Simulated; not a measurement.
Values are calculated unless marked as measured or tabulated.
Pa29+, configuration [Kr] 4d9 4f14 5s2 5p1 (not the ground configuration). Code: a radial shooting solver on a logarithmic mesh with Libxc functionals. Model: scalar-relativistic Kohn-Sham, BLYP, spin-polarised, spherical densities, finite nucleus; open shells are filled with parallel spins first (spin-orbit coupling, left out, can overturn this in heavy ions); Fermi nuclear charge, rms radius 5.6995 fm.

Radial electron density D(r) = 4 pi r^2 rho(r):

```
   r/bohr * D(r) (the largest magnitude, 175, reaches the edge; | marks zero)
0.0007179 |   *
0.0009274 |     *
 0.001208 |       *
 0.001572 |           *
 0.002031 |               *
 0.002645 |                    *
 0.003444 |                         *
 0.004449 |                               *
 0.005793 |                                    *
 0.007543 |                                        *
 0.009744 |                                        *
  0.01269 |                                      *
  0.01652 |                                   *
  0.02134 |                                    *
  0.02779 |                                            *
  0.03618 |                                                    *
  0.04674 |                                                      *
  0.06086 |                                               *
  0.07925 |                                          *
   0.1024 |                                                 *
   0.1333 |                                                   *
   0.1736 |                                      *
   0.2242 |                               *
    0.292 |                                   *
   0.3802 |                            *
   0.4911 |             *
   0.6395 |    *
   0.8327 |*
    1.076 *
    1.401 *
    1.824 *
```

D(r) has 4 maxima, at r = 0.00878, 0.0428, 0.121, 0.297 bohr, and minima at 0.0176, 0.0768, 0.219 bohr, inside which lie 1.85, 10.89, 30.62 electrons.

The run behind this needed 0.23 s of wall time on one thread (processor not recorded).
